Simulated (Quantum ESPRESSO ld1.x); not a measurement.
Spin polarisation of the 5f4 shell in U2+. Start: [Rn] 5f(up 2, down 2); electrons of 5f are moved from spin down to spin up, other shells keep equal spins. All-electron calculation, scalar-relativistic Kohn-Sham, LDA (Slater exchange, Perdew-Zunger correlation), spin-polarised, spherical densities, point nucleus. Program: ld1.x of Quantum ESPRESSO 7.5.

| moment (Bohr magnetons) | E - E(0) (eV) | e(5f up) (eV) | e(5f down) (eV) | 6p down minus up (eV) |
|---|---|---|---|---|
| 0 | 0.000 | -13.595 | -13.595 | 0.000 |
| 1 | -0.110 | -13.800 | -13.361 | 0.381 |
| 2 | -0.440 | -13.978 | -13.098 | 0.764 |
| 3 | -0.990 | -14.127 | -12.807 | 1.148 |
| 4 | -1.761 | -14.246 | -12.486 | 1.536 |

At moment 4 the spin-polarisation energy is -1.761 eV and the 5f exchange splitting 1.760 eV, that is 0.440 eV per Bohr magneton; E = -I m^2/4 would give I = 0.440 eV.

Timing: 5 timed runs behind this took 1 to 1.1 s of wall time each (median 1.1 s), on one thread (processor not recorded).
